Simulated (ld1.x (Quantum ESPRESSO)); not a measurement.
# PBE PAW dataset for Ni, fully relativistic all-electron reference.

ld1.x (Quantum ESPRESSO) 7.5 was run on this input:

```
&input
   title='Ni', zed=28., rel=2, dft='PBE', iswitch=3,
   config='[Ar] 3d8 4s1 4p0', rel_dist='average',
   nld=5, rlderiv=2.55, eminld=-8.0, emaxld=5.0, deld=0.04
 /
 &inputp
   pseudotype=3, lpaw=.true., tm=.true., lloc=-2, rcloc=0.60,
   nlcc=.true., new_core_ps=.true., rcore=0.60,
   which_augfun='PSQ', rmatch_augfun=0.65,
   file_pseudopw='Ni.UPF', file_wfcaegen='ae.wfc', file_wfcncgen='nc.wfc', file_beta='beta', file_chi='chi', file_wfcusgen='us.wfc'
 /
6
4S  1  0   1.00   0.00  1.95  2.35  0.0
4S  1  0   0.00  -0.60  1.95  2.35  0.0
3P  2  1   6.00   0.00  1.05  1.25  0.0
4P  3  1   0.00   0.00  1.05  1.25  0.0
3D  3  2   8.00   0.00  0.70  0.80  0.0
3D  3  2   0.00   3.45  0.70  0.80  0.0
 &test
   configts(1)='3p6 3d8 4s1 4p0'
 /
```

Command:

```bash
ld1.x < Ni.in > Ni.out
```

The program printed (shortened: banner, matrices, multipoles, cross overlaps and the repeated all-electron block are left out):

```
[... start of the log left out ...]
     Wfc 3P LC norm =  0.99962484 SC norm =  0.00037516 missing  0.00000000
     Speed at rcutus      0.646 a.u.,  v/c =  0.004713,  (v/c)^2 = -0.00002222

     Wfc 3P LC norm =  0.99963251 SC norm =  0.00036748 missing  0.00000001
     Speed at rcutus      0.618 a.u.,  v/c =  0.004506,  (v/c)^2 = -0.00002031

     Wfc 4P LC norm =  0.99997419 SC norm =  0.00002556 missing  0.00000025
     Speed at rcutus      0.378 a.u.,  v/c =  0.002761,  (v/c)^2 =  0.00000763

     Wfc 4P LC norm =  0.99997466 SC norm =  0.00002039 missing  0.00000495
     Speed at rcutus      0.355 a.u.,  v/c =  0.002588,  (v/c)^2 =  0.00000670

     Wfc 3D LC norm =  0.99975766 SC norm =  0.00024232 missing  0.00000002
     Speed at rcutus      3.176 a.u.,  v/c =  0.023179,  (v/c)^2 =  0.00053728

     Wfc 3D LC norm =  0.99975993 SC norm =  0.00023957 missing  0.00000050
     Speed at rcutus      3.174 a.u.,  v/c =  0.023160,  (v/c)^2 =  0.00053641
      Wfc-us  4S rcutus= 2.323  Estimated cut-off energy=     8.48 Ry
      Wfc-us  4S rcutus= 2.323  Estimated cut-off energy=     9.15 Ry
      Wfc-us  3P rcutus= 1.243  Estimated cut-off energy=    54.28 Ry
      Wfc-us  3P rcutus= 1.243  Estimated cut-off energy=    54.17 Ry
      Wfc-us  4P rcutus= 1.243  Estimated cut-off energy=   101.03 Ry
      Wfc-us  4P rcutus= 1.243  Estimated cut-off energy=   100.42 Ry
      Wfc-us  3D rcutus= 0.793  Estimated cut-off energy=   179.00 Ry
      Wfc-us  3D rcutus= 0.793  Estimated cut-off energy=   178.94 Ry
      Wfc-us  3D rcutus= 0.793  Estimated cut-off energy=   198.93 Ry
      Wfc-us  3D rcutus= 0.793  Estimated cut-off energy=   198.58 Ry

     Required augmentation: PSQ   radius:    0.650000

 %%%%%%%%%%%%%%%%%%%%%%%%%%%%%%%%%%%%%%%%%%%%%%%%%%%%%%%%%%%%%%%%%%%%%%%%%%%%%%
     Error in routine find_q (1):
     problem finding q
 %%%%%%%%%%%%%%%%%%%%%%%%%%%%%%%%%%%%%%%%%%%%%%%%%%%%%%%%%%%%%%%%%%%%%%%%%%%%%%

     stopping ...
```

The run stopped because no Bessel wave vectors were found for the pseudised augmentation function at its matching radius.

The run took about 0.17 s on one core of a shared server CPU.
